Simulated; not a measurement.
F6W, singlet, at a GFN2-xTB geometry (such geometries of metal compounds can be far from the true shape) (core potentials on W). Base run: R2SCAN/def2-SV(P) run with an electronic-structure code.

The program was given this input:
Input:
```yaml
crystal:
  periodic: [false, false, false]
  atoms:
    - {symbol: W, position_ang: [0.00000000, -0.00000000, -0.00000000]}
    - {symbol: F, position_ang: [1.10915424, -0.45499889, -1.39234928]}
    - {symbol: F, position_ang: [-1.10915424, 0.45499889, 1.39234928]}
    - {symbol: F, position_ang: [-1.16633876, 0.78225540, -1.18474218]}
    - {symbol: F, position_ang: [-0.88617967, -1.59904226, -0.18339327]}
    - {symbol: F, position_ang: [0.88617967, 1.59904226, 0.18339327]}
    - {symbol: F, position_ang: [1.16633876, -0.78225540, 1.18474218]}
basis:
  gaussian:
    orbitals: def2-SV_P_.json
hamiltonian:
  xc: r2scan
```
The basis file holds def2-SV(P) in the JSON format of the Basis Set Exchange.

Variants of this job, named by their change:

```
change                                                            ΔE vs base (kcal/mol)  <S^2>
----------------------------------------------------------------  ---------------------  -----
base                                                                              0.000  0.000
charge = -1; multiplicity = 2; reference = restricted open-shell                 -51.74  0.750
reference = unrestricted                                                          0.000  0.000
charge = 0; multiplicity = 3                                                      121.2  2.005
charge = 1; multiplicity = 2; reference = restricted open-shell                   338.5  0.750
charge = -1; multiplicity = 2                                                    -52.15  0.752
charge = 1; multiplicity = 2                                                      337.6  0.759
```

All states are at the same geometry, so the differences are vertical. Another spin state of an ion may lie lower. Anions depend strongly on diffuse functions, and one that lies above the neutral species isn't bound at this level. A row whose <S^2> is well above S(S+1) is a mixture of spin states.
